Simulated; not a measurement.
cis-[MnF2(acac)2]- (C10H14F2MnO4⁻). The state is a quintet with charge -1. Geometry PBE-D4/def2-SVP; atoms count from 1.

Cartesian coordinates in Å:
```
Mn 0.969 0.566 -1.156
F 0.063 0.713 -2.695
F 2.514 1.155 -1.827
O -0.736 -0.071 -0.277
C -1.482 -1.013 -0.712
C -2.943 -0.896 -0.306
C -1.072 -2.096 -1.512
C 0.282 -2.316 -1.911
C 0.580 -3.500 -2.828
O 1.264 -1.602 -1.576
H -3.548 -1.781 -0.585
H -3.008 -0.732 0.789
H -3.373 0.007 -0.788
H -1.837 -2.817 -1.838
H -0.260 -4.219 -2.912
H 1.489 -4.023 -2.469
H 0.814 -3.110 -3.842
O 0.309 2.504 -0.275
C 0.145 2.671 0.961
C -0.749 3.839 1.374
C 0.711 1.862 1.992
C 1.527 0.736 1.756
C 2.119 -0.007 2.945
O 1.838 0.244 0.621
H -1.799 3.587 1.111
H -0.701 4.075 2.456
H -0.477 4.735 0.782
H 0.522 2.147 3.037
H 1.873 0.461 3.918
H 3.221 -0.063 2.831
H 1.747 -1.053 2.936
```

Single mean-field runs in def2-TZVP are fitted with def2-universal-jkfit.

Question: Estimate the Mulliken populations of the heavy atoms from the PBE0/def2-TZVP orbitals of the program.

Answer: 
```json
{"atom": "Mn1", "charge (e)": "0.94", "spin (α − β)": "3.93", "d electrons": "5.16"}
{"atom": "F2", "charge (e)": "-0.50", "spin (α − β)": "0.02", "d electrons": "–"}
{"atom": "F3", "charge (e)": "-0.50", "spin (α − β)": "0.03", "d electrons": "–"}
{"atom": "O4", "charge (e)": "-0.40", "spin (α − β)": "-0.03", "d electrons": "–"}
{"atom": "C5", "charge (e)": "0.39", "spin (α − β)": "0.01", "d electrons": "–"}
{"atom": "C6", "charge (e)": "-0.40", "spin (α − β)": "0.00", "d electrons": "–"}
{"atom": "C7", "charge (e)": "-0.43", "spin (α − β)": "0.00", "d electrons": "–"}
{"atom": "C8", "charge (e)": "0.38", "spin (α − β)": "0.01", "d electrons": "–"}
{"atom": "C9", "charge (e)": "-0.39", "spin (α − β)": "0.00", "d electrons": "–"}
{"atom": "O10", "charge (e)": "-0.40", "spin (α − β)": "0.02", "d electrons": "–"}
{"atom": "O18", "charge (e)": "-0.40", "spin (α − β)": "0.02", "d electrons": "–"}
{"atom": "C19", "charge (e)": "0.38", "spin (α − β)": "0.01", "d electrons": "–"}
{"atom": "C20", "charge (e)": "-0.39", "spin (α − β)": "0.00", "d electrons": "–"}
{"atom": "C21", "charge (e)": "-0.46", "spin (α − β)": "0.00", "d electrons": "–"}
{"atom": "C22", "charge (e)": "0.39", "spin (α − β)": "0.01", "d electrons": "–"}
{"atom": "C23", "charge (e)": "-0.39", "spin (α − β)": "0.00", "d electrons": "–"}
{"atom": "O24", "charge (e)": "-0.37", "spin (α − β)": "-0.03", "d electrons": "–"}
```
Mulliken values depend strongly on the basis.

Question: Where does the spin sit?

Answer: Summed by element: Mn 3.93, F 0.05, O -0.03, C 0.04, H 0.00, of 4 unpaired in all. Largest on single atoms: Mn1 3.93, O24 -0.03, O4 -0.03.

Question: And the Mayer bond orders between heavy atoms (over 0.3)?

Answer: Mn1–F2 0.80 (1.79 Å); Mn1–F3 0.83 (1.78 Å); Mn1–O4 0.46 (2.02 Å); Mn1–O24 0.49 (2.00 Å); O4–C5 1.47 (1.28 Å); C5–C6 0.96 (1.52 Å); C5–C7 1.43 (1.41 Å); C7–C8 1.29 (1.43 Å); C8–C9 0.97 (1.53 Å); C8–O10 1.62 (1.26 Å); O18–C19 1.64 (1.26 Å); C19–C20 0.96 (1.53 Å); C19–C21 1.28 (1.43 Å); C21–C22 1.40 (1.41 Å); C22–C23 0.97 (1.52 Å); C22–O24 1.48 (1.28 Å).
